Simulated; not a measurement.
Polarisability of neutral radon, [Rn], at imaginary frequency. Method: non-relativistic Kohn-Sham, LDA (Slater exchange, Perdew-Wang correlation), spin-polarised, spherical densities, point nucleus; relativity is left out, which matters for an element this heavy; computed with a radial shooting solver on a logarithmic mesh with Libxc functionals. Response by self-consistent Sternheimer equations with the Hartree and adiabatic LDA kernel.

w (hartree),alpha1(iw) (bohr^3),alpha2(iw) (bohr^5)
0.00266,35.86,338.9
0.0143,35.81,338.6
0.0360,35.58,336.8
0.0697,34.84,331.0
0.118,33.12,317.5
0.186,29.93,291.5
0.280,25.11,250.3
0.413,19.22,196.6
0.605,13.34,138.7
0.892,8.442,86.85
1.35,4.932,47.74
2.12,2.671,22.73
3.59,1.276,9.065
6.94,0.4682,2.746
17.5,0.1085,0.4758

Static values: alpha1 = 35.86 bohr^3 (5.314 angstrom^3; uncoupled 61.01), alpha2 = 338.9 bohr^5, alpha3 = 6278 bohr^7. C6 = 447.5, C8 = 21890, triple-dipole C9 = 11420 atomic units. One-pole (London) frequency 4 C6 / (3 alpha1^2) = 0.464 hartree, against 0.293 for minus the highest occupied eigenvalue. The dipole shielding factor is 1.000, as the force sum rule N/Z = 1.000 demands. Recommended static value: 35 bohr^3 (Schwerdtfeger and Nagle, 2023 table).

Time and hardware: the run behind this needed 3.6 s of wall time on one thread (processor not recorded).
